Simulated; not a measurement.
Po LXXVII, 8 electrons, occupied as [He] 2s2 2p4.

Calculated with a radial shooting solver on a logarithmic mesh with Libxc functionals: scalar-relativistic Kohn-Sham, PBE, spin-polarised, spherical densities, finite nucleus; open shells are filled with parallel spins first (spin-orbit coupling, left out, can overturn this in heavy ions); Fermi nuclear charge, rms radius 5.5628 fm.

Energy parts (hartree):
total: -13099.1060
kinetic: 15751.0819
electron-nucleus: -29364.7393
Hartree: 647.6588
exchange-correlation: -133.1072

Orbitals (lengths in bohr, moments of r in powers of bohr; <r^-3> diverges for s and p1/2):
orbital  occ.  eigenvalue (hartree)  <1/r>      <r^2>       <r^4>  <r^-3>
1s up       1             -3731.552  105.3  0.0003344   3.108e-07       -
1s down     1             -3730.181  105.3  0.0003342   3.104e-07       -
2s up       1             -896.9050  25.37   0.004835  0.00004007       -
2s down     1             -894.5945  25.33   0.004846  0.00004025       -
2p up       3             -809.7326  22.09   0.004081  0.00003243   34570
2p down     1             -807.0794  22.06   0.004093  0.00003266   34500

The highest occupied level is 2p down at -21962 eV. For comparison, the ionisation energy in NIST's Atomic Spectra Database is 21470 eV (theoretical). In exact Kohn-Sham theory the highest level is minus the ionisation energy; the functional's error, spin-orbit coupling or QED terms that a run lacks, the filling of open shells and the uncertainty of a tabulated value can all part the two. The density falls to 0.001 e/bohr^3 at r = 0.27 bohr. The spin density at the nucleus is -353.0 e/bohr^3 (1s -981.9, 2s 628.9). Spin moment in Bohr magnetons: 2.

The calculation behind this took 0.08 s of wall time on one thread (processor not recorded).
